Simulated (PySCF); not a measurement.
# MP2, SCS-MP2 and SOS-MP2 from spin components

System: ethylenediamine (C$_{2}$H$_{8}$N$_{2}$), singlet, at a GFN2-xTB geometry. Level: MP2/STO-3G (PySCF). Sums are taken with unrounded values, so a last digit can differ.

Here is a job for PySCF.
```python
from pyscf import gto, scf, mp

mol = gto.M(
    atom='''
N     1.803892    0.386268   -0.224428
C     0.556944    0.177002    0.492213
C    -0.554922   -0.184469   -0.491756
N    -1.759348   -0.550724    0.234509
H     2.552318    0.599947    0.425329
H     1.714755    1.170961   -0.862384
H     0.238868    1.053641    1.084956
H     0.696963   -0.659102    1.180802
H    -0.234142   -1.049638   -1.076059
H    -0.702784    0.659142   -1.189946
H    -2.493257   -0.818000   -0.411963
H    -2.096663    0.239043    0.775954
''',
    basis='sto-3g',
    charge=0,
    spin=0,
    verbose=4,
)

mf = scf.RHF(mol)
mf.kernel()

pt = mp.MP2(mf)
pt.kernel()
print('E(MP2) = %.10f' % pt.e_tot)
```

It gave an SCF energy of -186.919307 Eh, a same-spin correlation energy of -0.020201 Eh and an opposite-spin one of -0.170606 Eh.

Work out the MP2, SCS-MP2 (6/5 and 1/3) and SOS-MP2 (1.3 and 0) correlation and total energies.

MP2: -0.170606 + (-0.020201) = -0.190806 Eh, total -187.110113 Eh, as the program printed. SCS-MP2: 1.2 × (-0.170606) + (-0.020201)/3 = -0.211460 Eh, total -187.130767 Eh. SOS-MP2: 1.3 × (-0.170606) = -0.221787 Eh, total -187.141094 Eh. Opposite spins carry 89 % of the MP2 correlation; same-spin pairs are already kept apart by exchange.
